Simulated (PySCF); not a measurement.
Vertical ionisation of several complexes

Computed with PySCF 2.14.0, B3LYP, def2-SVP on the ligands and scalar-relativistic core potentials on the metal (def2; Stuttgart 1997 for actinides; CRENBL for Ra), no spin-orbit coupling, vacuum. One electron is taken off at the relaxed geometry; the lower of the one or two spin states computed is given. Charges are Mulliken's.

The compounds:

```tsv
compound	state	point group	M–first ligand (Å)
[Pb(CCH)]+	singlet	C∞v	2.175
[TaF4]+	singlet	Td	1.821
[OsO3Cl]+	singlet	C3v	1.683
[Tl(OCH3)2]+	singlet	Cs	2.038
[Bi(SH)4]+	singlet	C1	2.523
```

(1) Order them by vertical ionisation energy, lowest first.
A. [OsO3Cl]+
B. [Tl(OCH3)2]+
C. [Pb(CCH)]+
D. [TaF4]+
E. [Bi(SH)4]+

(2) What are the other results?

One start shape was tried for each compound. Distances are means of the shortest metal–ligand contacts. Open shells may have lower solutions than those found. Unstable modes were found for [Tl(OCH3)2]+.

Answers

(1) E (13.92 eV), B (14.99 eV), C (15.46 eV), A (19.09 eV), D (22.03 eV).

(2) 
```tsv
compound	ionisation energy (eV)	−ε(HOMO) (eV)	state after	change of charge on M (e)	spin on M after (e)
[Pb(CCH)]+	15.46	12.98	doublet	0.41	-0.02
[TaF4]+	22.03	19.28	doublet	0.20	-0.16
[OsO3Cl]+	19.09	16.58	doublet	0.09	-0.23
[Tl(OCH3)2]+	14.99	12.86	doublet	0.22	-0.07
[Bi(SH)4]+	13.92	12.07	doublet	0.01	-0.08
```

Cost: 15 timed runs behind this (inputs of 4 to 11 atoms) needed 0.6 s to 3 min of wall time each (median 8.5 s), on 2 threads of various Arm Neoverse and Intel Xeon processors. The hosts were shared with other jobs.
